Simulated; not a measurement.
`C[B]([SiH3])[GaH2]` + NH₃ → `C[B](N)[GaH2]` + SiH₄  (cleavage of the B–Si bond)

Gas-phase electronic energies from the program, PBE0-D4/def2-TZVP geometries. CCSD(T)/CBS adds triple-zeta CCSD(T) − MP2 to the extrapolated MP2 energy (def2 sets, frozen cores). This one scheme is used for every species. Functionals use def2-TZVPP. For Ga outer-core shells are correlated without core-valence functions, which leaves a few kJ/mol of doubt a bond. Scalar relativity is left out up to krypton. Each species was taken in one conformer, which may not be the lowest.

```
      level  ΔE (kJ/mol)
  revPBE-D4       -135.1
    BLYP-D4       -146.0
       BLYP       -150.0
HF/def2-SVP       -169.2
```

What does CCSD(T)/CBS give? (Estimate.)

The calculation gave: -144.2 kJ/mol. The listed levels differ from it by 9.1, -1.8, -5.8, -25.0 kJ/mol.

What do rigid-rotor, harmonic-oscillator terms from PBE0-D4/def2-TZVP frequencies (298.15 K, 1 bar) make of the CCSD(T)/CBS value? (An estimate is asked.)

Computed: ΔZPE = +1.4 kJ/mol, ΔH = -146.3 kJ/mol, ΔS = -27 J/(mol·K), ΔG = -138.3 kJ/mol. Modes under 50 cm⁻¹ make the entropy rough.

Largest T1 diagnostic among the species: 0.014.

From r2SCAN to r2SCAN0 (25 % exact exchange), in def2-TZVPP and without D4, ΔE moves by −3.2 kJ/mol. At CCSD(T), def2-SVP lies −24.9 kJ/mol from the extrapolated value and def2-TZVPP −4.3 kJ/mol.

CCSD(T)/CBS has its own doubt, a few kJ/mol and more with outer-core shells, so smaller differences from it don't rank the levels.

Wall times of runs on species here (4 to 12 atoms): BLYP-D4/def2-TZVPP single point (4 runs), 0.46 to 4.1 s each; PBE-D4/def2-TZVPP single point (4 runs), 0.6 to 5.5 s each; PBE0-D4/def2-TZVP relaxation (4 runs), 2 s to 1.9 min each; CCSD(T)/def2-TZVPP single point (4 runs), 1 s to 6.2 min each. They ran on 2 to 4 threads of various AMD EPYC, Arm Neoverse and Intel Xeon processors (where recorded). Some hosts were shared with other jobs. The program was a development build.
